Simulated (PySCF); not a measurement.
## Relativistic effects on the NMR shieldings of SMILES [F][Zr]1([F])([F])([F])<-[NH2]CC[NH2]->1, C₂H₈F₄N₂Zr

Geometry:
```json
{"atom": "Zr1", "x (Å)": "-1.293", "y (Å)": "-1.317", "z (Å)": "0.011"}
{"atom": "F2", "x (Å)": "-0.877", "y (Å)": "-0.924", "z (Å)": "1.884"}
{"atom": "F3", "x (Å)": "-0.914", "y (Å)": "-0.898", "z (Å)": "-1.865"}
{"atom": "N4", "x (Å)": "1.102", "y (Å)": "-0.918", "z (Å)": "0.012"}
{"atom": "C5", "x (Å)": "1.398", "y (Å)": "0.467", "z (Å)": "-0.357"}
{"atom": "C6", "x (Å)": "0.442", "y (Å)": "1.411", "z (Å)": "0.351"}
{"atom": "N7", "x (Å)": "-0.940", "y (Å)": "1.085", "z (Å)": "-0.002"}
{"atom": "H8", "x (Å)": "1.397", "y (Å)": "-1.116", "z (Å)": "0.968"}
{"atom": "H9", "x (Å)": "1.580", "y (Å)": "-1.573", "z (Å)": "-0.605"}
{"atom": "H10", "x (Å)": "2.438", "y (Å)": "0.755", "z (Å)": "-0.126"}
{"atom": "H11", "x (Å)": "1.263", "y (Å)": "0.554", "z (Å)": "-1.446"}
{"atom": "H12", "x (Å)": "0.542", "y (Å)": "1.290", "z (Å)": "1.441"}
{"atom": "H13", "x (Å)": "0.707", "y (Å)": "2.454", "z (Å)": "0.107"}
{"atom": "H14", "x (Å)": "-1.157", "y (Å)": "1.373", "z (Å)": "-0.956"}
{"atom": "H15", "x (Å)": "-1.599", "y (Å)": "1.550", "z (Å)": "0.622"}
{"atom": "F16", "x (Å)": "-3.192", "y (Å)": "-0.987", "z (Å)": "0.018"}
{"atom": "F17", "x (Å)": "-0.925", "y (Å)": "-3.208", "z (Å)": "0.004"}
```

Level of theory for the GIAO shieldings: PBE0/pcSseg-1 (x2c-TZVPall-2c with s functions decontracted on Zr), gas phase, finite nuclei, structure from PBE0-D3(BJ)/def2-SVP (PySCF integrals, density fitting).

Equivalent atoms are averaged.

Isotropic shieldings, spin-free X2C:
| atoms | σ (ppm) |
| --- | --- |
| Zr1 | 1878 |
| F2/F3 | 91.7 |
| F16/F17 | 43.5 |
| N4/N7 | 211.0 |
| C5/C6 | 140.9 |
| H8/H9/H14/H15 | 29.48 |
| H10/H11/H12/H13 | 28.37 |

Task: What does spin–orbit coupling add to each value?

Result: 
```json
{"atoms": "Zr1", "place against the nearest atom past Zn": "itself", "spin change": "+387", "σ, full (ppm)": "2265"}
{"atoms": "F2/F3", "place against the nearest atom past Zn": "bonded", "spin change": "+0.6", "σ, full (ppm)": "92.3"}
{"atoms": "F16/F17", "place against the nearest atom past Zn": "bonded", "spin change": "-0.4", "σ, full (ppm)": "43.0"}
{"atoms": "N4/N7", "place against the nearest atom past Zn": "bonded", "spin change": "-0.6", "σ, full (ppm)": "210.4"}
{"atoms": "C5/C6", "place against the nearest atom past Zn": "2 bonds away", "spin change": "+0.5", "σ, full (ppm)": "141.4"}
{"atoms": "H8/H9/H14/H15", "place against the nearest atom past Zn": "2 bonds away", "spin change": "+0.02", "σ, full (ppm)": "29.50"}
{"atoms": "H10/H11/H12/H13", "place against the nearest atom past Zn": "3 bonds away", "spin change": "-0.02", "σ, full (ppm)": "28.36"}
```

Spin change: spin–orbit X2C less spin-free X2C; at a heavy nucleus it also holds the spin-dependent field terms, which shield all compounds of the element alike (a few ppm at F already). Among H and C the largest spin change is at C5/C6 (2 bonds away): shielded by 0.5 ppm, so its chemical shift falls against a spin-free estimate.

Task: How much does spin–orbit coupling lower the total energy, and what happens to the HOMO–LUMO gap?

Result: With screened-nuclear spin–orbit coupling the energy falls by 5.2 eV, nearly all of it in the cores of the heavy atoms; the gap stays at 9.03 eV.

Of two timed runs behind this (inputs of 17 atoms), the shorter took 3.6 min of wall time and the longer 11 min, on one thread of AMD EPYC 7R43. The hosts were shared with other jobs.
